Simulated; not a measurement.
Isolated molecules relaxed with PBE0-D4/def2-TZVP; ΔE leaves out vibrations. CCSD(T)/CBS adds triple-zeta CCSD(T) − MP2 to the extrapolated MP2 energy (def2 sets, frozen cores). Each species was taken in one conformer, which may not be the lowest. Close contacts that the SMILES don't draw, and that count in the energies: Al···F 1.96 Å in `[F][AlH][SiH2][SiH2][AlH2]`.

Consider the redistribution: `O[Si](O)(O)[O][AlH][F]` + `C[SiH2][SiH2][AlH2]` → `[F][AlH][SiH2][SiH2][AlH2]` + `CO[Si](O)(O)O`.

```csv
species,CCSD(T)/def2-TZVPP energy (Eh)
`O[Si](O)(O)[O][AlH][F]`,-934.10862
`C[SiH2][SiH2][AlH2]`,-863.53082
`[F][AlH][SiH2][SiH2][AlH2]`,-1166.12059
`CO[Si](O)(O)O`,-631.44441
```

(1) Work out ΔE.

Largest T1 diagnostic among the species: 0.014.

## Answers

(1) ΔE = (-1166.12059) + (-631.44441) − (-934.10862) − (-863.53082) = 0.07444 Eh = +195.4 kJ/mol. CCSD(T)/CBS gives +195.8 kJ/mol.

From PBE to PBE0 (25 % exact exchange), in def2-TZVPP and without D4, ΔE moves by +5.8 kJ/mol. In def2-TZVPP, CCSD(T) changes the Hartree–Fock value by −23.2 kJ/mol (the triples alone add −4.9 kJ/mol) and MP2 changes it by −8.4 kJ/mol.

Wall-clock times of runs on species here: PBE0-D4/def2-TZVP vibrational analysis (3 runs), 97 s to 3.9 min each. They ran on 2 to 4 threads of various AMD EPYC and Arm Neoverse processors, plus one NVIDIA H100 GPU for one of the runs. Shared hosts and GPUs; development build.
